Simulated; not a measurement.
Question: The mean radii <r> (bohr) of the occupied orbitals of an atom or ion are listed with their occupations. Calculated with a radial shooting solver on a logarithmic mesh with Libxc functionals: non-relativistic Kohn-Sham, TPSS, spin-polarised, spherical densities, point nucleus; meta-GGA in the generalised Kohn-Sham scheme.

| orbital | occ. | <r> |
|---|---|---|
| 1s down | 1 | 0.01558 |
| 1s up | 1 | 0.01558 |
| 2s up | 1 | 0.06508 |
| 2s down | 1 | 0.06508 |
| 2p up | 3 | 0.05485 |
| 2p down | 3 | 0.05485 |
| 3s up | 1 | 0.1597 |
| 3s down | 1 | 0.1597 |
| 3p up | 3 | 0.1512 |
| 3p down | 3 | 0.1512 |
| 3d up | 5 | 0.1308 |
| 3d down | 5 | 0.1307 |
| 4s up | 1 | 0.3169 |
| 4s down | 1 | 0.3170 |
| 4p up | 3 | 0.3127 |
| 4p down | 3 | 0.3128 |
| 4d up | 5 | 0.3005 |
| 4d down | 5 | 0.3007 |
| 4f up | 1 | 0.2721 |

Name the element and its charge. Open shells, if any, are filled with parallel spins first.

Answer: Z = 97, berkelium, charge +50: Bk50+ in [Kr] 4d10 4f1. The 1s radius gives Z: for a bare nucleus <r> = 1.5/Z, 0.01546 bohr for Z = 97, and screening makes it slightly larger (0.01558 here). The occupations add up to 47, and the charge is Z minus that.

Timing: the calculation behind this took 0.23 s on one thread (processor not recorded).
